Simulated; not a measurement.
## Four-centre ligand exchange

Start structure (Si₂H₈O₂, singlet), relaxed at PBE0-D4/def2-TZVP:

```
12
angstrom
Si -0.5586 -0.6787 1.7309
H 0.8707 -1.0811 1.7689
H -1.3110 -1.6207 2.6109
H -0.7234 0.6994 2.2395
O -1.2012 -0.7705 0.2071
H 1.8025 1.3695 0.0092
O 0.8954 1.1166 -0.1635
Si 0.5297 0.7152 -1.7283
H -1.6128 -1.6017 -0.0303
H 1.4490 1.4692 -2.6306
H 0.7249 -0.7314 -2.0037
H -0.8653 1.1141 -2.0100
```

The step: SiH₄O ([OH][SiH3]) + SiH₄O ([OH][SiH3]) → Si₂H₆O₂ ([OH][SiH2][O][SiH3]) + H₂; bonds formed: Si1–O7, H2–H6; bonds broken: Si1–H2, H6–O7. Computed with an electronic-structure code (basis: def2-TZVPP and def2-QZVPP); correlated methods freeze the cores. Extrapolation: Hartree–Fock as exp(−7.88 √X), correlation as X^−2.97. Energies below are by CCSD(T) at an estimated basis limit (MP2 extrapolated from triple and quadruple zeta, plus CCSD(T) − MP2 in triple zeta).

Q: What are the electronic barrier and the energy of the step, from the start structure to the end structure? (Judge from chemistry; the value comes from the calculation.)

A: The calculation gives: Barrier 139.3 kJ/mol; step energy -104.8 kJ/mol (downhill); reverse barrier, their difference, 244.1 kJ/mol. Barrier and step energy count from the start structure, the reverse barrier from the end structure.

The saddle point: One imaginary mode of 1189i cm⁻¹.
```
  pair  start (Å)  saddle (Å)  end (Å)
Si1–O7       2.99        1.84     1.63
 H2–H6       3.16        1.17     0.75
Si1–H2       1.49        1.72     4.24
 H6–O7       0.96        1.10     2.71
```

Zero-point energy (harmonic, PBE0-D4): ZPE is 205.7 kJ/mol at the start and 198.6 kJ/mol at the saddle, so the barrier goes from 139.3 to 132.2 kJ/mol.

The T1 diagnostic stays at or below 0.012.

Labels in which every atom is bracketed show which atoms are joined, not bond orders.

For scale, one of the runs: CCSD(T)/def2-TZVPP, 258 basis functions, launched by `dft run in.yaml --threads 4 --pin off --events-out ev --progress --plain --max-ram 9574MiB`. Time: 2.4 min of wall clock on 4 CPU threads of an Arm Neoverse V1; the host was shared. Peak host memory: 5.7 GiB.
